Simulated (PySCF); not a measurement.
Adding and removing an electron: SnAt

PBE0; basis Sn def2-SVP with ECP28, At def2-SVP with ECP60; scalar-relativistic core potentials; PySCF 2.14. Neutral (UKS): doublet (π ↑), Re = 2.820 Å, ωe = 171 cm⁻¹, De = 2.81 eV, HOMO -4.92 eV, LUMO -3.21 eV.

SnAt⁺ (UKS): singlet (closed shell), Re = 2.693 Å, ωe = 210 cm⁻¹. The energies at the minima are -476.82896 hartree for SnAt and -476.57991 for SnAt⁺.

Question: Work out the adiabatic ionisation energy, without and with harmonic zero-point energies (1 hartree = 27.2114 eV, 1 eV = 8065.5 cm⁻¹), and the change of the bond length.

Answer: At PBE0: 0.24905 hartree = 6.777 eV between the minima; the zero-point term (210.0 − 171.0)/2 cm⁻¹ = +0.002 eV makes it 6.779 eV. Re changes by -12.7 pm against the neutral. The electron leaves a π orbital, and the shorter bond of the ion fits an antibonding orbital, or a change in how ionic the bond is.

These are scalar-relativistic numbers at best; spin–orbit coupling would shift them, the dissociation energy most. States were picked by a PBE0 search and need not be the measured ground states.
